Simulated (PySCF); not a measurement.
Radial density of Ra(67+) (radium, charge +67)

BHandHLYP, [Ar] 3d3, high-spin 4F determinant. All numbers are calculated (PySCF 2.14, scalar relativity by spin-free X2C-1e, in an even-tempered Gaussian basis (17 s from 20 bohr⁻², ratio 2.5; 13 p from 26 bohr⁻², ratio 2.5; 7 d from 26 bohr⁻², ratio 2.5; 4 f from 95 bohr⁻², ratio 2.7; 3 g from 140 bohr⁻², ratio 2.7)).

| r (bohr) | 4πr²ρ (e/bohr) | 4πr²(ρα − ρβ) |
| --- | --- | --- |
| 0.0120 | 122.2 | 0.0096 |
| 0.0202 | 109.3 | 0.1561 |
| 0.0340 | 148.9 | 1.4776 |
| 0.0573 | 134.1 | 8.5301 |
| 0.0963 | 80.37 | 22.5651 |
| 0.162 | 77.53 | 16.4090 |
| 0.272 | 7.216 | 1.3525 |
| 0.458 | 0.02639 | 0.0061 |

Densities and radii are taken from the X2C orbitals without a picture-change correction, which distorts them close to the nucleus.

Spin-orbit coupling is strong in this species (close to jj coupling), so the high-spin LS determinant is a model state, not a physical level.
